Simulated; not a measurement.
W(CO)6 (WC₆O₆) was relaxed with r2SCAN-D4 (def2-SVP) in these states: charge +1 doublet, neutral singlet, neutral triplet. The geometries follow in no particular order.

In the def2 sets W takes a core potential; there is no spin–orbit coupling.

A:

| atom | x (Å) | y (Å) | z (Å) |
| --- | --- | --- | --- |
| W1 | 0.000 | 0.000 | 0.001 |
| C2 | -0.931 | 1.100 | 1.549 |
| O3 | -1.500 | 1.584 | 2.431 |
| C4 | 0.931 | -1.100 | -1.549 |
| O5 | 1.500 | -1.582 | -2.433 |
| C6 | 1.253 | 1.463 | -0.875 |
| O7 | 1.984 | 2.160 | -1.437 |
| C8 | -1.254 | -1.461 | 0.877 |
| O9 | -1.985 | -2.161 | 1.435 |
| C10 | -1.533 | 0.454 | -1.309 |
| O11 | -2.388 | 0.704 | -2.034 |
| C12 | 1.534 | -0.456 | 1.309 |
| O13 | 2.389 | -0.704 | 2.035 |

B:

```xyz
13

W     0.000    0.000    0.000
C    -0.151   -1.433    1.549
O    -0.231   -2.198    2.385
C     0.151    1.432   -1.549
O     0.231    2.198   -2.385
C    -1.692   -0.709   -1.052
O    -2.603   -1.084   -1.619
C     1.692    0.710    1.052
O     2.603    1.085    1.618
C     1.388   -1.122   -1.134
O     2.137   -1.721   -1.745
C    -1.388    1.122    1.135
O    -2.138    1.720    1.745
```

C:

| atom | x (Å) | y (Å) | z (Å) |
| --- | --- | --- | --- |
| W1 | 0.0001 | 0.0002 | -0.0002 |
| C2 | 0.2151 | 1.0951 | 1.7485 |
| O3 | 0.3345 | 1.7007 | 2.7172 |
| C4 | -0.2158 | -1.0954 | -1.7486 |
| O5 | -0.3360 | -1.7020 | -2.7165 |
| C6 | -0.9719 | 1.6043 | -0.8866 |
| O7 | -1.5100 | 2.4920 | -1.3782 |
| C8 | 0.9722 | -1.6044 | 0.8850 |
| O9 | 1.5106 | -2.4928 | 1.3751 |
| C10 | -1.8198 | -0.7272 | 0.6800 |
| O11 | -2.8270 | -1.1302 | 1.0574 |
| C12 | 1.8201 | 0.7281 | -0.6791 |
| O13 | 2.8280 | 1.1316 | -1.0540 |

Problem. Judge from the bond lengths which geometry belongs to which state (an estimate).

Solution. A is the neutral triplet (W1–C12 2.067 Å, W1–C10 2.067 Å, W1–C6 2.116 Å); B is the charge +1 doublet (W1–C12 2.115 Å, W1–C10 2.115 Å, W1–C6 2.115 Å); C is the neutral singlet (W1–C12 2.074 Å, W1–C10 2.075 Å, W1–C6 2.074 Å).

Run times: 3 timed runs behind this (r2SCAN-D4/def2-SVP relaxation; inputs of 13 atoms) needed 12 s to 2.1 min of wall time each, on 4 threads of Intel Xeon 6975P-C. Launch command: `dft run in.yaml --threads 4 --pin off --events-out ev --progress --plain --max-ram 9574MiB`. The hosts were shared with other jobs. The program was a development build.
